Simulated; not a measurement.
Nb4+, 37 electrons, occupied as [Kr] 4d0.5 5s0.5 (fractional occupations, a model configuration). Calculated with a radial shooting solver on a logarithmic mesh with Libxc functionals: scalar-relativistic Kohn-Sham, SCAN, spin-polarised, spherical densities, finite nucleus; open shells are filled with parallel spins first (spin-orbit coupling, left out, can overturn this in heavy ions); meta-GGA in the generalised Kohn-Sham scheme; Fermi nuclear charge, rms radius 4.324 fm.

Unscreened Slater integrals over Kohn-Sham orbitals (hartree). They are taken over the spin-up orbitals.

| integral | value |
|---|---|
| F0(5s,5s) | 0.34412 |
| F0(5s,4d) | 0.40317 |
| G2(5s,4d) | 0.079117 |
| F0(5s,4p) | 0.42113 |
| G1(5s,4p) | 0.037378 |
| F0(5s,4s) | 0.42679 |
| G0(5s,4s) | 0.024829 |
| F0(4d,4d) | 0.56673 |
| F2(4d,4d) | 0.29016 |
| F4(4d,4d) | 0.19174 |
| F0(4d,4p) | 0.62971 |
| F2(4d,4p) | 0.31479 |
| G1(4d,4p) | 0.39298 |
| G3(4d,4p) | 0.24165 |
| F0(4d,4s) | 0.65000 |
| G2(4d,4s) | 0.28530 |
| F0(4p,4p) | 0.72213 |
| F2(4p,4p) | 0.38285 |
| F0(4p,4s) | 0.75437 |
| G1(4p,4s) | 0.51436 |
| F0(4s,4s) | 0.79220 |

Derived for the open shells (J is the average intra-shell exchange parameter used in DFT+U). 4d: Racah B = F2/49 - 5 F4/441 = 0.003748 hartree, C = 35 F4/441 = 0.01522 hartree, C/B = 4.06, F4/F2 = 0.661, J = (F2 + F4)/14 = 0.03442 hartree.

Cost: the run behind this needed 0.34 s of wall time on one thread of Arm Neoverse N1. The host was shared, so the time is rough.
